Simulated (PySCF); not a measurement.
# Relativistic terms along the 4-electron series

Hartree-Fock calculated with PySCF 2.14 for the closed shells 1s1/2, 2s1/2, each ion in its own even-tempered s, p basis with a Gaussian nucleus. DC is four-component Dirac-Coulomb; Gaunt and Breit enter at first order (for levels, after relaxing the spinors in their mean field); X2C-1e keeps the bare 1/r₁₂; QED is absent.

Interval 2p3/2 − 2p1/2 (empty levels) in eV:

```tsv
ion	bare X2C-1e	screened X2C-1e	DC	DC+Breit	bare/DC+Breit	screened/DC+Breit
Mg⁸⁺	0.5318	0.4430	0.4510	0.4162	1.278	1.064
Se³⁰⁺	52.32	49.19	49.61	48.38	1.082	1.017
Pd⁴²⁺	190.2	181.7	183.0	179.6	1.059	1.012
La⁵³⁺	479.4	461.6	464.8	457.7	1.048	1.009
Er⁶⁴⁺	1041	1008	1015	1001	1.040	1.007
Au⁷⁵⁺	2052	1993	2007	1983	1.035	1.005
Pa⁸⁷⁺	4002	3895	3926	3884	1.030	1.003
Sg¹⁰²⁺	8691	8468	8549	8465	1.027	1.000
```

Estimate the missing row, V¹⁹⁺.

The calculation gives bare X2C-1e 9.776; screened X2C-1e 8.919; DC 9.021; DC+Breit 8.684; bare/DC+Breit 1.126; screened/DC+Breit 1.027.

The bare one-electron operator overshoots most at low Z (ratio 1.28 for Mg⁸⁺, 1.03 for Sg¹⁰²⁺), because the two-electron spin-orbit terms, set mainly by the inner electrons, fall against the nuclear term as σ/Z; here (ratio − 1) × Z is 3.3 for the first ion and 2.8 for the last. From Z = 23 to 106 the DC+Breit interval grows as Z to the power 4.50.

Timing: 9 timed runs behind this took 38 s to 2.5 min of wall time each (median 1.7 min), on one thread of various Arm Neoverse and Intel Xeon processors. The hosts were shared with other jobs, which can slow a run.
